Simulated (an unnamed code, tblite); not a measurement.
Forces on Si(NCO)4 (SiC₄N₄O₄) at its r2SCAN-D4/def2-SVP geometry. Total charge 0; singlet.

The xTB rows come from tblite. B3LYP takes the VWN-RPA correlation. Single mean-field runs in def2-TZVP are fitted with def2-universal-jkfit.

GFN2-xTB (tblite), largest force 1.91 eV/Å:

```xyz
13
positions Å, forces eV/Å
Si    0.000    0.000    0.000    0.000    0.000    0.000
N     0.957   -0.362    1.352    1.065   -0.414    1.497
C     1.639   -0.635    2.304    0.128   -0.056    0.175
O     2.301   -0.899    3.230   -1.085    0.436   -1.514
N    -0.524    1.610    0.094   -0.589    1.786    0.093
C    -0.906    2.749    0.145   -0.074    0.211    0.005
O    -1.276    3.857    0.196    0.608   -1.812   -0.081
N    -1.345   -1.031   -0.033   -1.500   -1.139   -0.027
C    -2.306   -1.754   -0.043   -0.182   -0.132    0.002
O    -3.240   -2.457   -0.053    1.530    1.149    0.015
N     0.912   -0.216   -1.412    1.024   -0.234   -1.563
C     1.574   -0.360   -2.407    0.128   -0.024   -0.182
O     2.215   -0.502   -3.373   -1.053    0.230    1.580
```

PBE-D4/def2-TZVP (unnamed code), largest force 0.61 eV/Å:

```
Si 0.000 0.000 0.000
N -0.251 0.103 -0.347
C -0.244 0.094 -0.344
O 0.347 -0.138 0.486
N 0.142 -0.417 -0.016
C 0.135 -0.410 -0.022
O -0.194 0.581 0.028
N 0.353 0.263 0.001
C 0.344 0.262 0.007
O -0.490 -0.370 -0.006
N -0.245 0.051 0.363
C -0.235 0.054 0.359
O 0.336 -0.075 -0.508
```

B3LYP-D4/def2-TZVP (unnamed code), largest force 0.54 eV/Å:

```
Si 0.000 0.000 0.000
N 0.212 -0.086 0.297
C -0.198 0.078 -0.277
O -0.306 0.122 -0.427
N -0.119 0.355 0.015
C 0.110 -0.331 -0.016
O 0.171 -0.510 -0.023
N -0.300 -0.225 -0.003
C 0.279 0.211 0.004
O 0.431 0.324 0.004
N 0.207 -0.045 -0.309
C -0.191 0.043 0.290
O -0.296 0.065 0.445
```

Wall time of the runs with 13 atoms in the input: B3LYP-D4/def2-TZVP single point in the unnamed code, 2.3 s on one NVIDIA H100 GPU, with 2 threads; PBE-D4/def2-TZVP single point in the unnamed code, 2.4 s on one NVIDIA H100 GPU, with 2 threads. They ran on 2 threads of AMD EPYC 7R13, plus one NVIDIA H100 GPU. The hosts and some GPUs were shared with other jobs. The unnamed code was a development build.
